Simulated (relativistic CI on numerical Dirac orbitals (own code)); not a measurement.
**One change at a time: Rn LXXXI**

Base calculation: Dirac-Coulomb-Breit CI, KLI orbitals optimised for each configuration, model QED, unscaled Slater integrals.

Configurations in the expansion (outside the closed core 1s2): 2s2 2p2, 2s 2p3, 2p4, 2s2 2p 3s, 2p3 3s, 2s2 2p 3p, 2p3 3p, 2p3 3d, 2s2 2p 3d, 2s 2p2 3s, 2s 2p2 3p, 2s 2p2 3d, 2s2 2p 4s, 2s2 2p 4p, 2s2 2p 4d, 2s2 2p 4f. Levels of other configurations are missing.

The lowest level and the first level of each name with at least 55 % of one term (blank where a level has no safe partner in the second run):

```
          Level  Base (eV)  Shift (eV)
   2s2 2p2 3P_0        0.0         0.0
   2s2 2p2 3P_1     2871.8       +36.5
   2s2 2p2 1D_2     2889.6       +49.7
   2s2 2p2 3P_2     5800.1       +75.7
   2s2 2p2 1S_0     5879.1       +60.9
   2s 2p3 3D°_3     6150.4       +65.3
   2s 2p3 3P°_0     6235.8       +32.3
   2s 2p3 1D°_2     6270.5       +54.4
   2s 2p3 3P°_1     6276.4       +41.0
       2p4 3P_2     6686.0       +16.1
       2p4 1S_0     6767.6        +1.1
       2p4 3P_1     9582.8       +42.7
       2p4 1D_2     9600.9       +55.7
       2p4 3P_0    12550.3       +71.4
2s2 2p 3s 3P°_0    14952.9       +59.1
2s2 2p 3s 3P°_1    14956.7       +61.7
 2s2 2p 3p 3D_1    15065.6       +53.8
 2s2 2p 3p 3P_0    15130.7       +48.0
 2s 2p2 3s 3P_0    15368.5       +23.1
2s2 2p 3d 3F°_2    16019.8       +64.7
2s2 2p 3s 3P°_2    17895.0       +94.7
2s2 2p 3s 1P°_1    17906.4       +93.9
```

At this charge energies of transitions that change n are usually good to better than 1 %, and those within a shell (Δn = 0) to a few per cent.

Problem. One thing was changed in a second run, which moved the levels as shown. Which?
A. Breit term removed
B. QED terms removed
C. configuration mixing switched off

Solution. A. Breit term removed. The Breit term mainly narrows fine-structure intervals, so removing it widens them.

LS names give the leading component of a level, which can be under half, so a name can repeat, a term be missing and a line seem to break the LS rules.

Of two timed runs behind this, the shorter needed 0.35 s of wall time and the longer 1.1 s, on one thread (processor not recorded).
